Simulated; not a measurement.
`[NH2][Zn][AlH][F]` + `CNC` → `C[N](C)[AlH][F]` + `[NH2][ZnH]` at 500 K and 1 bar (cleavage of the Al–Zn bond).

Calculated with an electronic-structure code (gas phase, PBE0-D4/def2-TZVP geometries, no zero-point term in ΔE). CBS: MP2 limit from def2 TZ/QZ plus the TZ coupled-cluster correction, frozen cores. Scalar relativity is left out up to krypton. Each species was taken in one conformer, which may not be the lowest.

| species | CCSD(T)/CBS energy (Eh) | H − E (kJ/mol) | S (J/(mol·K)) |
| --- | --- | --- | --- |
| `[NH2][Zn][AlH][F]` | -2176.77907 | 133.1 | 419.8 |
| `CNC` | -135.00321 | 273.8 | 313.8 |
| `C[N](C)[AlH][F]` | -476.92428 | 288.9 | 410.0 |
| `[NH2][ZnH]` | -1834.88092 | 106.3 | 294.3 |

H − E and S are ideal-gas, rigid-rotor, harmonic terms from PBE0-D4/def2-TZVP, for one conformer and one mirror image of each species. 1 Eh = 2625.50 kJ/mol, R = 8.31446 J/(mol·K).

**Question.** By hand: ΔE, ΔH, ΔS and ΔG.

**Answer.** ΔE = (-476.92428) + (-1834.88092) − (-2176.77907) − (-135.00321) = -0.02292 Eh = -60.2 kJ/mol. Δ(H − E) = 288.9 + 106.3 − 133.1 − 273.8 = -11.7, so ΔH = -71.9 kJ/mol. ΔS = 410.0 + 294.3 − 419.8 − 313.8 = -29.3 J/(mol·K). ΔG = -71.9 − 500 × (-29.3)/1000 = -57.3 kJ/mol.

**Question.** By hand: the equilibrium constant, and the temperature at which ΔG would vanish if ΔH and ΔS stayed fixed.

**Answer.** log₁₀ K = −ΔG/(RT ln 10) = 6.0. ΔG = 0 at ΔH/ΔS = 2454 K.

ΔH outweighs TΔS. A doubt of 5 kJ/mol in ΔE shifts log₁₀ K by 0.5 here. Other conformers and mirror images would add mixing entropy, several J/(mol·K) or more a flexible species. These are equilibria of isolated gas molecules and say nothing of rates. Largest T1 diagnostic: 0.016 (customary marks: 0.02 for closed shells, 0.045 for open ones).

Wall-clock times of runs on species here (5 to 12 atoms): PBE0-D4/def2-TZVP relaxation (4 runs), 9 s to 1.7 min each; PBE0-D4/def2-TZVP vibrational analysis (4 runs), 24 s to 2.5 min each. They ran on 2 to 4 threads of Arm Neoverse V1 or Arm Neoverse V2 (where recorded). Some hosts were shared, so the times are rough. The program was a development build.
